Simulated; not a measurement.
Br XXIV, 12 electrons, occupied as [Ne] 3s2.

Calculated with a radial shooting solver on a logarithmic mesh with Libxc functionals: scalar-relativistic Kohn-Sham, exchange-only LDA, spin-polarised, spherical densities, finite nucleus; Fermi nuclear charge, rms radius 4.1629 fm.

Energy parts (hartree):
total: -2265.03530
kinetic: 2321.66542
electron-nucleus: -4922.53616
Hartree: 391.16872
exchange: -55.33327

Orbitals (lengths in bohr, moments of r in powers of bohr; r(90%) holds 90 % of the orbital's charge):
orbital	occ.	eigenvalue (hartree)	r(90%)	<1/r>
1s	2	-527.2808	0.0765	35.62
2s	2	-100.4031	0.288	8.012
2p	6	-93.34078	0.264	7.836
3s	2	-38.44934	0.670	3.181
3p	0	-36.22448	0.664	3.094
3d	0	-33.22488	0.612	2.937
4s	0	-20.04560	1.22	1.695
4f	0	-17.37527	1.07	1.533

The highest occupied level is 3s at -1046.3 eV. The electron density at the nucleus is 4.519e+04 e/bohr^3 (large components only). Summed over all electrons, <r^2> = 0.7654 bohr^2, which gives a Langevin (diamagnetic) susceptibility term of -0.606 x 10^-6 cm^3/mol. The density falls to 0.001 e/bohr^3 at r = 1.12 bohr.

The calculation behind this took 3 s of wall time on one thread (processor not recorded).
